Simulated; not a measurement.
Reactions of CH₂GaNO, SMILES `N#C[O][GaH2]`.

Gas-phase electronic energies from the program, PBE0-D4/def2-TZVP geometries. CCSD(T)/CBS is the MP2 limit (def2-TZVPP, def2-QZVPP) plus CCSD(T) − MP2 in def2-TZVPP, frozen cores. This one scheme is used for every species. For Ga outer-core shells are correlated without core-valence functions, which leaves a few kJ/mol of doubt a bond. Scalar relativity is left out up to krypton. Each species was taken in one conformer, which may not be the lowest. Close contacts that the SMILES don't draw, and that count in the energies: O···B 1.68 Å in `BCO`; H···Ga 2.00 Å in `CB/N=[CH]\[GaH2]`.

```csv
reaction,MP2/CBS(def2) (kJ/mol)
`N#C[O][GaH2]` + NH₃ → `[NH2][GaH2]` + `N#CO`,50
`N#C[O][GaH2]` + `BCO` → `BCOC#N` + `[OH][GaH2]`,17
`N#C[O][GaH2]` + `C=NBC` → `CB/N=[CH]\[GaH2]` + `N#CO`,163
`N#C[O][GaH2]` + CH₃OH → `C[O][GaH2]` + `N#CO`,37
`N#C[O][GaH2]` + `PP` → `P[PH][GaH2]` + `N#CO`,46
`N#C[O][GaH2]` + H₂ → `[GaH3]` + `N#CO`,99
`N#C[O][GaH2]` + silanol → `N#CO[SiH3]` + `[OH][GaH2]`,26
```

(1) Give the CCSD(T)/CBS values in the same order. (Best estimate.)

Largest T1 diagnostic: 0.015, for `N#C[O][GaH2]`.

Answers

(1) Computed: 48, 14, 159, 36, 49, 90, 27 kJ/mol.

Wall-clock times of runs on species here (2 to 12 atoms): PBE0-D4/def2-TZVPP single point (17 runs), 0.05 to 4.9 s each; PBE0-D4/def2-TZVP vibrational analysis (17 runs), 0.15 s to 3.8 min each. They ran on 2 to 4 threads of various AMD EPYC, Arm Neoverse and Intel Xeon processors (where recorded). Some hosts were shared, so the times are rough. The program was a development build.
